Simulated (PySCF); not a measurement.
**Structure from NMR data**

Molecular formula: C₄H₁₂BN. Simulated spectra:

$^{1}$H NMR (600 MHz, computed): δ 3.43 (br s, 2H), 0.98 (m, 6H), 0.65 (m, 4H).

$^{13}$C{$^{1}$H} NMR (computed): δ 15.8 (2C), 11.9 (2C).

Calculated, not measured (PySCF 2.14.0 with density-fitted response routines): J: B3LYP/pcJ-1 (spin–dipole term only in couplings to heteroatoms), structure optimised with PBE0-D3(BJ)/def2-SVP, σ from GIAO-PBE0/pcSseg-1. One computed conformer, equivalent nuclei averaged, no relativistic terms, isolated molecule.

Chemical shifts δ = σref − σ; $^{1}$H (σ = 31.27 ppm) and $^{13}$C (σ = 184.41 ppm) vs TMS, all at this level.

Problem. Which of these isomers gave the spectra?
A. [NH3+][BH2-]C1CCC1
B. CB(C)N(C)C
C. CCB(N)CC
D. [BH3-][N@@H+](C)C1CC1
E. C=C(C)[B@@H-](C)[NH3+]
F. [BH3-][NH2+]C1CCC1

Solution. C. 

- 2 carbon signals for 4 carbons: some carbons are equivalent by symmetry or fast rotation.
- Carbon types of the structure: 2 × CH2, 2 × CH3, leaving 2 H on heteroatoms.
- δC 15.8: sp3 CH2 bonded to B.
- δC 11.9: methyl carbon; saturated and bonded to C and H only.
- δH 3.43: hydrogen on a nitrogen bonded to B; exchangeable; this is the value without hydrogen bonding to other molecules.
- δH 0.98: hydrogen on a methyl carbon.
- δH 0.65: hydrogen on an sp3 CH2 bonded to B.

The others: [BH3-][N@@H+](C)C1CC1 would give 4 carbon signals, not 2; CB(C)N(C)C has carbons computed at 40.0, 6.4, with a different DEPT pattern; C=C(C)[B@@H-](C)[NH3+] would give 4 carbon signals, not 2; [BH3-][NH2+]C1CCC1 would give 3 carbon signals, not 2; [NH3+][BH2-]C1CCC1 would give 3 carbon signals, not 2.

OH and NH positions are those of a molecule without intermolecular hydrogen bonds; in solution they move with solvent, concentration and temperature, and exchange usually removes their couplings. A carbon bonded to boron is broadened by the quadrupolar boron nucleus and is often missing from a measured spectrum. Multiplet labels drop couplings under 1 Hz and merge nearly equal ones. Couplings among chemically equivalent protons are left out too, so labels in AA′BB′ or AA′XX′ sets are apparent multiplicities. Unscaled 3J(H,H) at this level run about 10 % above measured values. Shifts are as computed. Against solution values, carbons near 30 ppm lie about +2 ppm off and those near 130 ppm about +5 ppm. Of 1211 compounds with measured shifts, 218 miss one by over three times the rms of a fit or turn the order of signals round; such compounds aren't used in these exercises.

Wall times with 18 atoms in the input: PBE0/pcSseg-1 NMR shielding (6 runs), 14 to 19 s each; B3LYP/pcJ-1 indirect spin-spin coupling, 70 s. They ran on one thread of Intel Xeon 6975P-C (where recorded). The times give a sense of scale, and aren't a controlled comparison. Some hosts were shared with other jobs, which can slow a run.
